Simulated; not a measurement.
`C[O][InH][Cl]` + `[Cl][SnH2][SeH]` → `C[O][In]([Cl])[Cl]` + `[SeH][SnH3]`  (redistribution)

Calculated with an electronic-structure code (gas phase, PBE0-D4/def2-TZVP geometries, no zero-point term in ΔE). CBS: MP2 limit from def2 TZ/QZ plus the TZ coupled-cluster correction, frozen cores. Functionals use def2-TZVPP. def2 core potentials past Kr. For In, Se, Sn outer-core shells are correlated without core-valence functions, which leaves a few kJ/mol of doubt a bond. Scalar relativity is left out up to krypton. One conformer a species, not always the lowest.

```tsv
level	ΔE (kJ/mol)
r2SCAN0-D4	-0.6
r2SCANh	0.3
```

What does CCSD(T)/CBS give? (Best estimate.)

The program gave: -0.5 kJ/mol. The listed levels differ from it by -0.1, 0.8 kJ/mol.

Largest T1 diagnostic among the species: 0.016.

At CCSD(T), def2-SVP lies −14.0 kJ/mol from the extrapolated value and def2-TZVPP −5.8 kJ/mol. From BLYP to BHLYP (50 % exact exchange), in def2-TZVPP and without D4, ΔE moves by −4.3 kJ/mol. In def2-TZVPP, CCSD(T) changes the Hartree–Fock value by +3.3 kJ/mol (the triples alone add +0.2 kJ/mol) and MP2 changes it by +5.3 kJ/mol.

CCSD(T)/CBS has its own doubt, a few kJ/mol and more with outer-core shells, so smaller differences from it don't rank the levels.

Wall-clock times of runs on species here (6 to 8 atoms): PBE0-D4/def2-TZVPP single point (4 runs), 1.4 to 4 s each; PBE0-D4/def2-TZVP vibrational analysis (4 runs), 37 s to 2.7 min each. They ran on 2 to 4 threads of Arm Neoverse V1 (where recorded). Some hosts were shared, and the program was a development build.
